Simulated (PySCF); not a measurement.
## Vertical excitation energies

Compound: Ga(OEt2)Et3, C₁₀H₂₅GaO.
SMILES: `CC[O](CC)->[Ga]([CH2]C)([CH2]C)[CH2]C`

Level of theory: TDDFT PBE0/def2-SVPD, vertical, gas phase, core orbitals frozen in the response (PySCF). Geometry: PBE0-D3(BJ)/def2-SVP, one conformer, isolated molecule. The PBE0/def2-SVPD calculation is non-relativistic and has no spin–orbit coupling, an omission that weighs most on gallium.

```json
{"state": "S1", "E (eV)": "5.58", "E (hartree)": "0.2050", "f": "0.012", "main configurations (H = HOMO, L = LUMO)": "H→L (90%)"}
{"state": "S2", "E (eV)": "5.67", "E (hartree)": "0.2085", "f": "0.0097", "main configurations (H = HOMO, L = LUMO)": "H-1→L (85%), H-1→L+1 (9%)"}
{"state": "S3", "E (eV)": "6.00", "E (hartree)": "0.2207", "f": "0.0023", "main configurations (H = HOMO, L = LUMO)": "H→L+1 (60%), H→L+4 (20%), H→L+2 (13%)"}
{"state": "S4", "E (eV)": "6.11", "E (hartree)": "0.2246", "f": "0.0043", "main configurations (H = HOMO, L = LUMO)": "H-1→L+1 (44%), H-1→L+4 (17%), H-1→L+2 (13%)"}
{"state": "S5", "E (eV)": "6.16", "E (hartree)": "0.2264", "f": "0.0089", "main configurations (H = HOMO, L = LUMO)": "H→L+2 (61%), H→L+1 (14%)"}
{"state": "S6", "E (eV)": "6.23", "E (hartree)": "0.2290", "f": "0.0036", "main configurations (H = HOMO, L = LUMO)": "H→L+3 (83%)"}
{"state": "S7", "E (eV)": "6.28", "E (hartree)": "0.2306", "f": "0.0048", "main configurations (H = HOMO, L = LUMO)": "H-1→L+2 (76%), H-1→L+1 (13%)"}
{"state": "S8", "E (eV)": "6.32", "E (hartree)": "0.2322", "f": "0.0043", "main configurations (H = HOMO, L = LUMO)": "H-1→L+3 (73%), H-1→L+1 (9%)"}
{"state": "S9", "E (eV)": "6.42", "E (hartree)": "0.2358", "f": "0.0021", "main configurations (H = HOMO, L = LUMO)": "H→L+4 (66%), H→L+1 (12%)"}
{"state": "S10", "E (eV)": "6.56", "E (hartree)": "0.2410", "f": "0.0060", "main configurations (H = HOMO, L = LUMO)": "H-1→L+4 (67%), H-1→L+3 (10%)"}
{"state": "S11", "E (eV)": "6.85", "E (hartree)": "0.2516", "f": "0.0007", "main configurations (H = HOMO, L = LUMO)": "H→L+5 (75%), H→L+6 (15%)"}
{"state": "S12", "E (eV)": "6.91", "E (hartree)": "0.2539", "f": "0.0050", "main configurations (H = HOMO, L = LUMO)": "H→L+6 (75%), H→L+5 (15%)"}
{"state": "S13", "E (eV)": "6.96", "E (hartree)": "0.2556", "f": "0.0056", "main configurations (H = HOMO, L = LUMO)": "H-1→L+5 (82%)"}
{"state": "S14", "E (eV)": "7.01", "E (hartree)": "0.2578", "f": "0.0061", "main configurations (H = HOMO, L = LUMO)": "H→L+7 (34%), H-1→L+6 (34%), H→L+8 (19%)"}
{"state": "S15", "E (eV)": "7.06", "E (hartree)": "0.2595", "f": "0.0069", "main configurations (H = HOMO, L = LUMO)": "H-1→L+6 (43%), H→L+7 (38%)"}
```

Triplets (Tamm–Dancoff): T1 5.47 eV, H→L (81%), H→L+1 (12%); T2 5.55 eV, H-1→L (75%), H-1→L+1 (14%); T3 5.88 eV, H→L+4 (40%), H→L+1 (33%), H→L+2 (13%); T4 5.97 eV, H-1→L+4 (36%), H-1→L+1 (23%), H-1→L+2 (12%).

The lowest singlet comes at 222 nm (538 kJ/mol) in the ultraviolet; it is weak; its leading configuration is HOMO→LUMO (90%). The lowest level is also the most intense of those listed (f = 0.012). Löwdin shares by element: HOMO carbon 55% or more, gallium 17% (atoms not listed hold the other 27%); LUMO gallium 23%, carbon 11% or more (atoms not listed hold the other 66%). Weighted by f, the mean energy of these states is 6.31 eV. Of the 15 states listed, 1 reaches f = 0.01 and none stays under 0.0005. The listed states span 1.48 eV, and the widest gap between neighbours is 0.33 eV (S2 to S3). Only the lowest 15 singlets were computed, as vertical energies without vibronic structure.

Timing: the TDDFT PBE0/def2-SVPD run behind this (37 atoms in its input) took 4 min on 2 threads of Intel Xeon Platinum 8375C, with a peak memory of 3.6 GiB. The host was shared with other jobs.
